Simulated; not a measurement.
Bk, 97 electrons, occupied as [Rn] 5f9 7s2 (the NIST ground configuration).

Method: Dirac Kohn-Sham, PBE, spin-unpolarised, spherical densities, finite nucleus; open shells fill j = l - 1/2 first; Fermi nuclear charge, rms radius 5.82 fm; computed with a radial shooting solver on a logarithmic mesh with Libxc functionals.

Energy parts (hartree):
| part | energy |
|---|---|
| total | -32199.1962 |
| kinetic | 40599.1948 |
| electron-nucleus | -84194.9189 |
| Hartree | 11925.2863 |
| exchange-correlation | -528.7584 |

Orbitals (lengths in bohr, moments of r in powers of bohr; <r^-3> diverges for s and p1/2; r(90%) holds 90 % of the orbital's charge):
orbital,occ.,eigenvalue (hartree),<r^2>,<r^-3>,r(90%),<1/r>,small-component weight
1s1/2,2,-4839.820,0.0002249,-,0.0235,135.0,1.44e-01
2s1/2,2,-922.5328,0.003282,-,0.0827,34.58,3.44e-02
2p1/2,2,-892.4133,0.002229,-,0.0712,34.60,3.46e-02
2p3/2,4,-708.8103,0.003388,42910,0.0857,24.24,2.86e-02
3s1/2,2,-236.7450,0.02127,-,0.201,12.50,1.19e-02
3p1/2,2,-222.7275,0.01897,-,0.193,12.43,1.19e-02
3p3/2,4,-179.8381,0.02503,10890,0.220,9.677,1.01e-02
3d3/2,4,-157.5988,0.01865,1950,0.196,9.581,9.99e-03
3d5/2,6,-149.1703,0.02024,1452,0.203,9.059,9.56e-03
4s1/2,2,-62.10348,0.09752,-,0.421,5.367,4.41e-03
4p1/2,2,-55.62608,0.09651,-,0.422,5.261,4.31e-03
4p3/2,4,-44.14805,0.1228,2961,0.474,4.319,3.62e-03
4d3/2,4,-33.84856,0.1205,503.0,0.478,4.144,3.41e-03
4d5/2,6,-31.77798,0.1286,363.8,0.494,3.960,3.25e-03
4f5/2,6,-18.21269,0.1186,92.81,0.491,3.713,2.91e-03
4f7/2,8,-17.64939,0.1224,86.22,0.499,3.644,2.84e-03
5s1/2,2,-14.04795,0.4056,-,0.849,2.419,1.49e-03
5p1/2,2,-11.42309,0.4348,-,0.884,2.309,1.39e-03
5p3/2,4,-8.53915,0.5539,739.8,0.998,1.951,1.14e-03
5d3/2,4,-4.68349,0.6815,106.4,1.13,1.730,9.30e-04
5d5/2,6,-4.25443,0.7316,75.56,1.17,1.658,8.75e-04
6s1/2,2,-1.97724,1.992,-,1.90,1.006,3.57e-04
6p1/2,2,-1.21040,2.516,-,2.16,0.8881,2.82e-04
6p3/2,4,-0.76789,3.553,104.8,2.59,0.7290,1.99e-04
5f5/2,6,-0.14954,1.931,9.285,2.01,1.107,4.25e-04
7s1/2,2,-0.14468,18.18,-,5.93,0.3133,3.46e-05
5f7/2,3,-0.09659,2.168,8.236,2.13,1.066,3.99e-04
7p1/2,0,-0.04858,35.56,-,8.45,0.2247,1.63e-05
6d3/2,0,-0.04292,16.55,4.029,6.09,0.3757,5.00e-05
7p3/2,0,-0.02881,52.37,4.652,10.2,0.1844,1.10e-05
6d5/2,0,-0.02840,21.60,2.316,7.00,0.3334,3.87e-05

The highest occupied level is 5f7/2 at -2.628 eV. Summed over all electrons, <r^2> = 92.91 bohr^2, which gives a Langevin (diamagnetic) susceptibility term of -73.6 x 10^-6 cm^3/mol.

Run time: the calculation behind this took 0.17 s of wall time on one thread (processor not recorded).
